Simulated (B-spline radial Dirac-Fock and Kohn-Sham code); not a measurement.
Internal conversion coefficients of At at 50 keV

Z = 85 (astatine), transition energy 50 keV. Model: a Dirac-Hartree-Slater potential of the neutral atom with a Latter tail (no hole, which puts coefficients of high multipoles low close above an edge), finite nucleus with surface currents. Program: a radial atomic solver. The K shell is not open to conversion at this energy. Subshells that would emit electrons below 1 keV are left out.

Input file task.json (cfg lists n, l and occupation; rrms is the nuclear radius in fm):

```json
{"items": [{
  "Z": 85,
  "q": 0,
  "cfg": [[1, 0, 2], [2, 0, 2], [2, 1, 6], [3, 0, 2], [3, 1, 6], [3, 2, 10], [4, 0, 2], [4, 1, 6], [4, 2, 10], [4, 3, 14], [5, 0, 2], [5, 1, 6], [5, 2, 10], [6, 0, 2], [6, 1, 5]],
  "A": 210,
  "rrms": 5.5391,
  "do": "conversion",
  "gamma": [50],
  "edges": {"L1": 17493.0, "L2": 16785.0, "L3": 14214.0, "M1": 4317.0, "M2": 4008.0, "M3": 3426.0, "M4": 2909.0, "M5": 2787.0, "N1": 1042.0, "N2": 886.0, "N3": 740.0, "N4": 533.0, "N5": 507.0, "N6": 210.0, "N7": 210.0, "O1": 195.0, "O2": 148.0, "O3": 115.0}
}]}
```

Launch: `python xray2_run.py task.json out`

```csv
subshell,electron energy (keV),E1,E2,E3,M3,M5
L1,32.51,0.184,1.99,104,5900,813000
L2,33.22,0.147,79.1,4080,523,100000
L3,35.79,0.167,74.2,3550,21900,1.92e+07
M1,45.68,0.0430,0.588,34.9,2080,593000
M2,45.99,0.0309,20.5,1250,203,68000
M3,46.57,0.0368,20.0,1060,6870,9.82e+06
M4,47.09,0.00472,0.293,74.1,97.4,215000
M5,47.21,0.00559,0.216,114,125,3.40e+06
total,,0.657,210,11100,40900,3.94e+07
```

Q: For a pure E1 transition, what fraction of decays emits a photon?

A: 1/(1 + α) = 0.603 with the total α = 0.657; the total includes the outer subshells that are not listed.

Values without a named source are computed, but for edge energies of neutral atoms, which are taken from tables.
